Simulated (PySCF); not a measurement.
Geometry:
| atom | x (Å) | y (Å) | z (Å) |
| --- | --- | --- | --- |
| Ga1 | -0.356 | -1.122 | 1.170 |
| H2 | 0.019 | -0.715 | 2.637 |
| H3 | -1.019 | -2.450 | 0.666 |
| Se4 | -1.689 | 0.823 | 0.292 |
| C5 | -1.265 | 2.141 | 1.681 |
| Ga6 | 0.334 | 1.114 | -1.169 |
| H7 | 0.996 | 2.451 | -0.684 |
| H8 | -0.048 | 0.692 | -2.630 |
| Se9 | 1.675 | -0.818 | -0.276 |
| C10 | 1.275 | -2.142 | -1.666 |
| H11 | -2.199 | 2.647 | 1.952 |
| H12 | -0.846 | 1.629 | 2.556 |
| H13 | -0.543 | 2.867 | 1.287 |
| H14 | 0.857 | -1.636 | -2.545 |
| H15 | 2.217 | -2.639 | -1.930 |
| H16 | 0.559 | -2.876 | -1.276 |

Geometry: PBE0-D3(BJ)/def2-SVP; GIAO absolute shieldings from PySCF 2.14.0 with density-fitted response routines, gas phase, non-relativistic, averaged over equivalent atoms.

At B3LYP/pcSseg-1 (pcSseg-2 on Ga) (292 basis functions, 2.3 min wall time on 1 thread of an Intel Xeon, shared host):
```json
{"atoms": "Ga1/Ga6", "σ (ppm)": "1410.1"}
{"atoms": "H2/H3/H7/H8", "σ (ppm)": "26.14"}
{"atoms": "H11/H12/H13/H14/H15/H16", "σ (ppm)": "29.05"}
{"atoms": "Se4/Se9", "σ (ppm)": "1984.5"}
{"atoms": "C5/C10", "σ (ppm)": "156.9"}
```

**Question.** What do these become at PBE/pcSseg-1 (pcSseg-2 on Ga)?

**Answer.** 
```
                  atoms  σ at PBE/pcSseg-1 (pcSseg-2 on Ga)  change
                Ga1/Ga6                              1370.0   -40.1
            H2/H3/H7/H8                               25.68   -0.46
H11/H12/H13/H14/H15/H16                               28.81   -0.24
                Se4/Se9                              1960.0   -24.5
                 C5/C10                               156.3    -0.6
```

The largest change is at Ga1/Ga6 (Ga bonded to 2 Se, 2 H). Cost: 292 basis functions, 2.5 min wall time on 1 thread of an Intel Xeon, shared host.

Relativistic effects, spin–orbit coupling among them, are left out; they matter for Ga, Se and for the light atoms bonded to it.
